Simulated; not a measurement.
Nudged elastic band run: ClF3H4O2W

The input (input.yaml):

```yaml
crystal:
  periodic: [false, false, false]
  atoms:
    - { symbol: W, position_ang: [-0.184787, -0.500908, -0.19296] }
    - { symbol: O, position_ang: [0.000633, 0.647361, 1.821294] }
    - { symbol: H, position_ang: [-0.726499, 1.26576, 2.037977] }
    - { symbol: O, position_ang: [1.534094, -0.444979, 0.001128] }
    - { symbol: H, position_ang: [2.670456, 0.485032, 0.933442] }
    - { symbol: F, position_ang: [-0.701202, 1.248778, -0.679875] }
    - { symbol: F, position_ang: [-1.787255, -0.813421, 0.785728] }
    - { symbol: F, position_ang: [-0.259714, -2.336799, -0.5443] }
    - { symbol: H, position_ang: [-0.25542, -0.53339, -1.89868] }
    - { symbol: Cl, position_ang: [2.995127, 1.422425, 1.831572] }
    - { symbol: H, position_ang: [0.859168, 1.126043, 1.986473] }
basis:
  gaussian: { orbitals: def2-SVP }
hamiltonian:
  xc: pbe
  dispersion: d4
neb:
  order_check: false
  images: 7
  f_tol: 0.03
  max_iterations: 60
  final_atoms:
    - { symbol: W, position_ang: [0.17822846, 0.23730137, -0.086171] }
    - { symbol: O, position_ang: [0.35162604, 0.00642357, 2.29217895] }
    - { symbol: H, position_ang: [-0.57982679, 0.00103754, 2.59897048] }
    - { symbol: O, position_ang: [2.00077177, -0.26803209, 0.08906892] }
    - { symbol: H, position_ang: [2.22825395, -1.21939825, 0.10939892] }
    - { symbol: F, position_ang: [-0.39715425, 1.32992485, -1.5016922] }
    - { symbol: F, position_ang: [-1.59248816, 0.44011269, 0.57684881] }
    - { symbol: F, position_ang: [-0.21265277, -1.58171131, 0.31829488] }
    - { symbol: H, position_ang: [0.43911972, -0.61549571, -1.52312974] }
    - { symbol: Cl, position_ang: [1.03550785, 2.33795047, 0.67338904] }
    - { symbol: H, position_ang: [0.69321516, 0.89778887, 2.53464193] }
  initial_path:
    images:
      - { positions_ang: [[-0.184787, -0.500908, -0.19296], [0.000633, 0.647361, 1.821294], [-0.726499, 1.26576, 2.037977], [1.534094, -0.444979, 0.001128], [2.670456, 0.485032, 0.933442], [-0.701202, 1.248778, -0.679875], [-1.787255, -0.813421, 0.785728], [-0.259714, -2.336799, -0.5443], [-0.25542, -0.53339, -1.89868], [2.995127, 1.422425, 1.831572], [0.859168, 1.126043, 1.986473]] }
      - { positions_ang: [[-0.13069356, -0.40878099, -0.13718487], [-0.02240081, 0.58520921, 1.92954209], [-0.79867003, 0.99526733, 2.17887905], [1.64274557, -0.35643906, 0.03269963], [2.58161768, 0.1103042, 0.78676653], [-0.5222538, 1.35326141, -0.61001885], [-1.79435642, -0.65307867, 0.57364081], [-0.18263982, -2.23547714, -0.29304214], [-0.16055553, -0.53287879, -1.83410924], [2.67990685, 1.54011082, 1.50216712], [0.85190088, 1.16840369, 1.95245887]] }
      - { positions_ang: [[-0.07660012, -0.31665398, -0.08140974], [-0.04543462, 0.52305741, 2.03779018], [-0.87084107, 0.72477467, 2.3197811], [1.75139714, -0.26789911, 0.06427126], [2.49277935, -0.26442361, 0.64009107], [-0.3433056, 1.45774483, -0.54016269], [-1.80145784, -0.49273635, 0.36155361], [-0.10556565, -2.13415529, -0.04178429], [-0.06569106, -0.53236758, -1.76953849], [2.3646867, 1.65779664, 1.17276225], [0.84463377, 1.21076437, 1.91844474]] }
      - { positions_ang: [[-0.02250669, -0.22452697, -0.02563461], [-0.06846843, 0.46090562, 2.14603827], [-0.9430121, 0.454282, 2.46068315], [1.86004871, -0.17935917, 0.09584289], [2.40394103, -0.63915141, 0.4934156], [-0.1643574, 1.56222824, -0.47030654], [-1.80855926, -0.33239402, 0.14946642], [-0.02849147, -2.03283343, 0.20947357], [0.0291734, -0.53185638, -1.70496773], [2.04946655, 1.77548246, 0.84335737], [0.83736665, 1.25312506, 1.88443061]] }
      - { positions_ang: [[0.03158675, -0.13239996, 0.03014052], [-0.09150224, 0.39875383, 2.25428637], [-1.01518314, 0.18378934, 2.6015852], [1.96870028, -0.09081922, 0.12741452], [2.31510271, -1.01387921, 0.34674013], [0.0145908, 1.66671165, -0.40045039], [-1.81566068, -0.1720517, -0.06262078], [0.0485827, -1.93151158, 0.46073142], [0.12403787, -0.53134517, -1.64039697], [1.73424641, 1.89316828, 0.5139525], [0.83009954, 1.29548574, 1.85041648]] }
      - { positions_ang: [[0.06824718, -0.03997463, 0.00106264], [0.01927983, 0.30067126, 2.26375951], [-0.90634405, 0.13810139, 2.60093152], [1.97671815, -0.13512244, 0.11782812], [2.29339052, -1.06525897, 0.28740483], [-0.08834546, 1.58251495, -0.67576084], [-1.75986755, -0.0190106, 0.09724662], [-0.01672616, -1.84406151, 0.42512229], [0.20280833, -0.5523828, -1.61108017], [1.55956177, 2.00436383, 0.55381163], [0.79587844, 1.19606152, 2.02147284]] }
      - { positions_ang: [[0.10490761, 0.05245071, -0.02801524], [0.1300619, 0.2025887, 2.27323266], [-0.79750496, 0.09241344, 2.60027784], [1.98473603, -0.17942566, 0.10824172], [2.27167833, -1.11663873, 0.22806953], [-0.19128172, 1.49831825, -0.95107129], [-1.70407442, 0.13403049, 0.25711402], [-0.08203503, -1.75661144, 0.38951315], [0.2815788, -0.57342044, -1.58176336], [1.38487713, 2.11555938, 0.59367077], [0.76165735, 1.09663731, 2.19252921]] }
      - { positions_ang: [[0.14156803, 0.14487604, -0.05709312], [0.24084397, 0.10450613, 2.2827058], [-0.68866587, 0.04672549, 2.59962416], [1.9927539, -0.22372887, 0.09865532], [2.24996614, -1.16801849, 0.16873422], [-0.29421799, 1.41412155, -1.22638175], [-1.64828129, 0.28707159, 0.41698141], [-0.1473439, -1.66916137, 0.35390401], [0.36034926, -0.59445808, -1.55244655], [1.21019249, 2.22675493, 0.6335299], [0.72743625, 0.99721309, 2.36358557]] }
      - { positions_ang: [[0.17822846, 0.23730137, -0.086171], [0.35162604, 0.00642357, 2.29217895], [-0.57982679, 0.00103754, 2.59897048], [2.00077177, -0.26803209, 0.08906892], [2.22825395, -1.21939825, 0.10939892], [-0.39715425, 1.32992485, -1.5016922], [-1.59248816, 0.44011269, 0.57684881], [-0.21265277, -1.58171131, 0.31829488], [0.43911972, -0.61549571, -1.52312974], [1.03550785, 2.33795047, 0.67338904], [0.69321516, 0.89778887, 2.53464193]] }
```

Command:

```bash
$ dft run input.yaml --threads 4 --pin off --max-ram 5120MiB --backend cpu --events-out ev --progress --plain --runs-dir out
```

Output, in part (warnings, iteration lines):

```
WARN: NEB end point (image 0): max|allowed force component| = 1.212e-1 eV/Å (the criterion of neb.relax_end_points is 1.000e-2). That is over neb.f_tol: it is no minimum, so the barrier can be far off. Relax it first
NEB end point (image 8): max|allowed force component| = 2.118e-2 eV/Å (the criterion of neb.relax_end_points is 1.000e-2)
NEB iter   1: max|band force component| = 1.104e1 eV/Å  barrier→ = 7.2986 eV  barrier← = 7.0459 eV  Δτ_max = 0.2000 Å  (623 SCF iters)
NEB iter   2: max|band force component| = 3.825e0 eV/Å  barrier→ = 3.8782 eV  barrier← = 3.6256 eV  Δτ_max = 0.2000 Å  (311 SCF iters)
NEB iter   3: max|band force component| = 2.016e0 eV/Å  barrier→ = 2.4978 eV  barrier← = 2.2452 eV  Δτ_max = 0.2000 Å  (296 SCF iters)
NEB iter   4: max|band force component| = 1.302e0 eV/Å  barrier→ = 1.8783 eV  barrier← = 1.6256 eV  Δτ_max = 0.1969 Å  (278 SCF iters)
NEB iter   5: max|band force component| = 1.079e0 eV/Å  barrier→ = 1.5955 eV  barrier← = 1.3428 eV  Δτ_max = 0.1987 Å  (262 SCF iters)
NEB iter   6: max|band force component| = 9.265e-1 eV/Å  barrier→ = 1.3777 eV  barrier← = 1.1251 eV  Δτ_max = 0.1982 Å  (265 SCF iters)
NEB iter   7: max|band force component| = 8.694e-1 eV/Å  barrier→ = 1.2809 eV  barrier← = 1.0283 eV  Δτ_max = 0.1961 Å  (266 SCF iters)
NEB iter   8: max|band force component| = 1.299e0 eV/Å  barrier→ = 1.3135 eV  barrier← = 1.0608 eV  Δτ_max = 0.1011 Å  (267 SCF iters)
NEB iter   9: max|band force component| = 1.826e0 eV/Å  barrier→ = 1.2369 eV  barrier← = 0.9842 eV  Δτ_max = 0.0502 Å  (264 SCF iters)
NEB iter  10: max|band force component| = 4.750e-1 eV/Å  barrier→ = 1.1882 eV  barrier← = 0.9355 eV  CI = image 5  Δτ_max = 0.0999 Å  (248 SCF iters)
NEB iter  11: max|band force component| = 4.310e-1 eV/Å  barrier→ = 1.1241 eV  barrier← = 0.8715 eV  CI = image 5  Δτ_max = 0.1010 Å  (240 SCF iters)
NEB iter  12: max|band force component| = 3.751e-1 eV/Å  barrier→ = 1.0636 eV  barrier← = 0.8109 eV  CI = image 5  Δτ_max = 0.1996 Å  (248 SCF iters)
NEB iter  13: max|band force component| = 5.317e-1 eV/Å  barrier→ = 0.9815 eV  barrier← = 0.7288 eV  CI = image 5  Δτ_max = 0.1001 Å  (262 SCF iters)
NEB iter  14: max|band force component| = 1.457e-1 eV/Å  barrier→ = 0.9600 eV  barrier← = 0.7074 eV  CI = image 5  Δτ_max = 0.1987 Å  (246 SCF iters)
NEB iter  15: max|band force component| = 4.307e-1 eV/Å  barrier→ = 0.9473 eV  barrier← = 0.6947 eV  CI = image 5  Δτ_max = 0.0915 Å  (245 SCF iters)
NEB iter  16: max|band force component| = 1.213e-1 eV/Å  barrier→ = 0.9444 eV  barrier← = 0.6917 eV  CI = image 5  Δτ_max = 0.0992 Å  (235 SCF iters)
NEB iter  17: max|band force component| = 1.310e-1 eV/Å  barrier→ = 0.9429 eV  barrier← = 0.6902 eV  CI = image 5  Δτ_max = 0.0238 Å  (236 SCF iters)
NEB iter  18: max|band force component| = 5.960e-2 eV/Å  barrier→ = 0.9420 eV  barrier← = 0.6893 eV  CI = image 5  Δτ_max = 0.0500 Å  (238 SCF iters)
NEB iter  19: max|band force component| = 8.304e-2 eV/Å  barrier→ = 0.9412 eV  barrier← = 0.6885 eV  CI = image 5  Δτ_max = 0.0250 Å  (236 SCF iters)
NEB iter  20: max|band force component| = 5.402e-2 eV/Å  barrier→ = 0.9407 eV  barrier← = 0.6880 eV  CI = image 5  Δτ_max = 0.0250 Å  (237 SCF iters)
NEB iter  21: max|band force component| = 5.531e-2 eV/Å  barrier→ = 0.9402 eV  barrier← = 0.6876 eV  CI = image 5  Δτ_max = 0.0250 Å  (238 SCF iters)
NEB iter  22: max|band force component| = 4.395e-2 eV/Å  barrier→ = 0.9399 eV  barrier← = 0.6873 eV  CI = image 5  Δτ_max = 0.0250 Å  (236 SCF iters)
NEB iter  23: max|band force component| = 4.074e-2 eV/Å  barrier→ = 0.9397 eV  barrier← = 0.6870 eV  CI = image 5  Δτ_max = 0.0250 Å  (237 SCF iters)
NEB iter  24: max|band force component| = 4.077e-2 eV/Å  barrier→ = 0.9393 eV  barrier← = 0.6867 eV  CI = image 5  Δτ_max = 0.0251 Å  (235 SCF iters)
NEB iter  25: max|band force component| = 3.908e-2 eV/Å  barrier→ = 0.9388 eV  barrier← = 0.6862 eV  CI = image 5  Δτ_max = 0.0250 Å  (235 SCF iters)
NEB iter  26: max|band force component| = 4.438e-2 eV/Å  barrier→ = 0.9382 eV  barrier← = 0.6856 eV  CI = image 5  Δτ_max = 0.0250 Å  (234 SCF iters)
NEB iter  27: max|band force component| = 4.001e-2 eV/Å  barrier→ = 0.9375 eV  barrier← = 0.6848 eV  CI = image 5  Δτ_max = 0.0250 Å  (235 SCF iters)
NEB iter  28: max|band force component| = 3.771e-2 eV/Å  barrier→ = 0.9366 eV  barrier← = 0.6839 eV  CI = image 5  Δτ_max = 0.0501 Å  (235 SCF iters)
NEB iter  29: max|band force component| = 3.335e-2 eV/Å  barrier→ = 0.9343 eV  barrier← = 0.6816 eV  CI = image 5  Δτ_max = 0.0501 Å  (234 SCF iters)
NEB iter  30: max|band force component| = 3.709e-2 eV/Å  barrier→ = 0.9314 eV  barrier← = 0.6787 eV  CI = image 5  Δτ_max = 0.0502 Å  (233 SCF iters)
NEB iter  31: max|band force component| = 4.513e-2 eV/Å  barrier→ = 0.9279 eV  barrier← = 0.6753 eV  CI = image 5  Δτ_max = 0.0251 Å  (232 SCF iters)
NEB iter  32: max|band force component| = 4.622e-2 eV/Å  barrier→ = 0.9260 eV  barrier← = 0.6733 eV  CI = image 5  Δτ_max = 0.0251 Å  (233 SCF iters)
NEB iter  33: max|band force component| = 5.085e-2 eV/Å  barrier→ = 0.9239 eV  barrier← = 0.6713 eV  CI = image 5  Δτ_max = 0.0251 Å  (237 SCF iters)
NEB iter  34: max|band force component| = 5.509e-2 eV/Å  barrier→ = 0.9217 eV  barrier← = 0.6691 eV  CI = image 5  Δτ_max = 0.0504 Å  (234 SCF iters)
NEB iter  35: max|band force component| = 7.771e-2 eV/Å  barrier→ = 0.9171 eV  barrier← = 0.6645 eV  CI = image 5  Δτ_max = 0.0251 Å  (232 SCF iters)
NEB iter  36: max|band force component| = 6.495e-2 eV/Å  barrier→ = 0.9147 eV  barrier← = 0.6620 eV  CI = image 5  Δτ_max = 0.0251 Å  (236 SCF iters)
NEB iter  37: max|band force component| = 6.582e-2 eV/Å  barrier→ = 0.9122 eV  barrier← = 0.6595 eV  CI = image 5  Δτ_max = 0.0251 Å  (236 SCF iters)
NEB iter  38: max|band force component| = 6.559e-2 eV/Å  barrier→ = 0.9097 eV  barrier← = 0.6570 eV  CI = image 5  Δτ_max = 0.0502 Å  (236 SCF iters)
NEB iter  39: max|band force component| = 6.395e-2 eV/Å  barrier→ = 0.9046 eV  barrier← = 0.6519 eV  CI = image 5  Δτ_max = 0.0502 Å  (233 SCF iters)
NEB iter  40: max|band force component| = 5.783e-2 eV/Å  barrier→ = 0.8997 eV  barrier← = 0.6470 eV  CI = image 5  Δτ_max = 0.1004 Å  (231 SCF iters)
NEB iter  41: max|band force component| = 5.666e-2 eV/Å  barrier→ = 0.8914 eV  barrier← = 0.6387 eV  CI = image 5  Δτ_max = 0.1005 Å  (232 SCF iters)
NEB iter  42: max|band force component| = 6.183e-2 eV/Å  barrier→ = 0.8863 eV  barrier← = 0.6337 eV  CI = image 5  Δτ_max = 0.0996 Å  (230 SCF iters)
NEB iter  43: max|band force component| = 1.469e-1 eV/Å  barrier→ = 0.8837 eV  barrier← = 0.6311 eV  CI = image 5  Δτ_max = 0.0500 Å  (237 SCF iters)
NEB iter  44: max|band force component| = 1.611e-1 eV/Å  barrier→ = 0.8817 eV  barrier← = 0.6290 eV  CI = image 5  Δτ_max = 0.0251 Å  (236 SCF iters)
NEB iter  45: max|band force component| = 9.842e-2 eV/Å  barrier→ = 0.8801 eV  barrier← = 0.6274 eV  CI = image 5  Δτ_max = 0.0502 Å  (234 SCF iters)
NEB iter  46: max|band force component| = 1.129e-1 eV/Å  barrier→ = 0.8771 eV  barrier← = 0.6245 eV  CI = image 5  Δτ_max = 0.0503 Å  (232 SCF iters)
NEB iter  47: max|band force component| = 1.339e-1 eV/Å  barrier→ = 0.8750 eV  barrier← = 0.6223 eV  CI = image 5  Δτ_max = 0.0503 Å  (232 SCF iters)
NEB iter  48: max|band force component| = 1.418e-1 eV/Å  barrier→ = 0.8732 eV  barrier← = 0.6206 eV  CI = image 5  Δτ_max = 0.0499 Å  (234 SCF iters)
NEB iter  49: max|band force component| = 1.227e-1 eV/Å  barrier→ = 0.8713 eV  barrier← = 0.6186 eV  CI = image 5  Δτ_max = 0.0499 Å  (232 SCF iters)
NEB iter  50: max|band force component| = 1.311e-1 eV/Å  barrier→ = 0.8690 eV  barrier← = 0.6164 eV  CI = image 5  Δτ_max = 0.0504 Å  (238 SCF iters)
NEB iter  51: max|band force component| = 1.038e-1 eV/Å  barrier→ = 0.8663 eV  barrier← = 0.6137 eV  CI = image 5  Δτ_max = 0.0500 Å  (235 SCF iters)
NEB iter  52: max|band force component| = 6.322e-2 eV/Å  barrier→ = 0.8626 eV  barrier← = 0.6099 eV  CI = image 5  Δτ_max = 0.0992 Å  (237 SCF iters)
NEB iter  53: max|band force component| = 6.826e-2 eV/Å  barrier→ = 0.8574 eV  barrier← = 0.6047 eV  CI = image 5  Δτ_max = 0.0987 Å  (236 SCF iters)
NEB iter  54: max|band force component| = 1.315e-1 eV/Å  barrier→ = 0.8507 eV  barrier← = 0.5980 eV  CI = image 5  Δτ_max = 0.0503 Å  (241 SCF iters)
NEB iter  55: max|band force component| = 9.576e-2 eV/Å  barrier→ = 0.8426 eV  barrier← = 0.5899 eV  CI = image 5  Δτ_max = 0.0500 Å  (239 SCF iters)
NEB iter  56: max|band force component| = 1.078e-1 eV/Å  barrier→ = 0.8344 eV  barrier← = 0.5817 eV  CI = image 5  Δτ_max = 0.0500 Å  (228 SCF iters)
NEB iter  57: max|band force component| = 1.160e-1 eV/Å  barrier→ = 0.8261 eV  barrier← = 0.5734 eV  CI = image 5  Δτ_max = 0.0498 Å  (234 SCF iters)
NEB iter  58: max|band force component| = 1.195e-1 eV/Å  barrier→ = 0.8186 eV  barrier← = 0.5660 eV  CI = image 5  Δτ_max = 0.0497 Å  (236 SCF iters)
NEB iter  59: max|band force component| = 1.173e-1 eV/Å  barrier→ = 0.8124 eV  barrier← = 0.5598 eV  CI = image 5  Δτ_max = 0.0984 Å  (235 SCF iters)
NEB iter  60: max|band force component| = 9.949e-2 eV/Å  barrier→ = 0.8044 eV  barrier← = 0.5518 eV  CI = image 5  Δτ_max = 0.1298 Å  (238 SCF iters)
Error: NEB band did not converge after 60 iterations: max|band force component| = 9.95e-2 eV/Å (threshold 3.0e-2); raise `neb.max_iterations` in a new run, which can start from the last band evaluated (`neb.initial_path`, with `crystal.atoms` and `neb.final_atoms` set to its first and last images), …
```

It did not converge within its limit. The band didn't meet its force threshold, so its energies are provisional: the largest band force was still 0.10 eV/Å, and over the last iterations the top moved between 0.80 and 0.82 eV. The end points aren't both relaxed to the band's threshold either. The orbitals stay closed-shell, which can raise the energy where a bond breaks towards radicals; this wasn't checked here.

Final band (atoms are numbered from 1 in the order of the input):

```json
{"image": "0", "path coordinate (Å)": "0.00", "energy (eV)": "0.00", "H5–Cl10 (Å)": "1.34", "W1–Cl10 (Å)": "4.23", "O4–H5 (Å)": "1.74"}
{"image": "1", "path coordinate (Å)": "1.47", "energy (eV)": "0.09", "H5–Cl10 (Å)": "1.34", "W1–Cl10 (Å)": "4.24", "O4–H5 (Å)": "1.69"}
{"image": "2", "path coordinate (Å)": "2.94", "energy (eV)": "0.55", "H5–Cl10 (Å)": "2.19", "W1–Cl10 (Å)": "3.99", "O4–H5 (Å)": "1.00"}
{"image": "3", "path coordinate (Å)": "4.41", "energy (eV)": "0.62", "H5–Cl10 (Å)": "3.26", "W1–Cl10 (Å)": "3.88", "O4–H5 (Å)": "0.98"}
{"image": "4", "path coordinate (Å)": "5.88", "energy (eV)": "0.62", "H5–Cl10 (Å)": "4.27", "W1–Cl10 (Å)": "3.90", "O4–H5 (Å)": "0.97"}
{"image": "5", "path coordinate (Å)": "7.35", "energy (eV)": "0.80", "H5–Cl10 (Å)": "4.08", "W1–Cl10 (Å)": "2.86", "O4–H5 (Å)": "0.97"}
{"image": "6", "path coordinate (Å)": "8.33", "energy (eV)": "0.47", "H5–Cl10 (Å)": "4.03", "W1–Cl10 (Å)": "2.50", "O4–H5 (Å)": "0.97"}
{"image": "7", "path coordinate (Å)": "9.30", "energy (eV)": "0.35", "H5–Cl10 (Å)": "3.96", "W1–Cl10 (Å)": "2.44", "O4–H5 (Å)": "0.97"}
{"image": "8", "path coordinate (Å)": "10.26", "energy (eV)": "0.25", "H5–Cl10 (Å)": "3.79", "W1–Cl10 (Å)": "2.39", "O4–H5 (Å)": "0.98"}
```

Run time: 13 min on 4 threads of Arm Neoverse V2 (shared host), peak memory 0.24 GiB.
